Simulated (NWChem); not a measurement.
System: C2H10AlN; SMILES of its parts N.[AlH]([CH3])[CH3]

Here is an NWChem input.

```
start job
memory heap 200 mb stack 900 mb global 1100 mb
geometry units angstroms noautoz
  Al     0.224049     0.000449    -0.499896
  H     -0.012523     0.000458    -2.106526
  C      0.826310     1.708310     0.329390
  H      0.270815     2.598881    -0.038939
  H      1.896942     1.900839     0.097576
  H      0.749401     1.705250     1.439455
  C      0.833331    -1.705439     0.328328
  H      1.904538    -1.893788     0.095732
  H      0.281003    -2.597976    -0.040015
  H      0.757140    -1.703129     1.438441
  N     -1.796717    -0.003856     0.073025
  H     -2.289042    -0.832778    -0.289297
  H     -2.292537     0.823171    -0.288929
  H     -1.914329    -0.004220     1.096538
end
basis spherical
  * library def2-svp
end
dft
  xc xpbe96 cpbe96
  iterations 150
  mulliken
end
task dft energy
```

Geometry: optimised at PBE-D3(BJ)/def2-SVP. Not confirmed as a minimum by frequencies.

**Question.** Give the results of this calculation. (PBE/def2-SVP.) Quantities: energy (Ha); highest occupied level (eV); orbital gap (eV); dipole (D).

**Answer.** 
```json
{
 "energy (Ha)": "-378.93",
 "highest occupied level (eV)": "-5.53",
 "orbital gap (eV)": "4.99",
 "dipole (D)": "5.23"
}
```
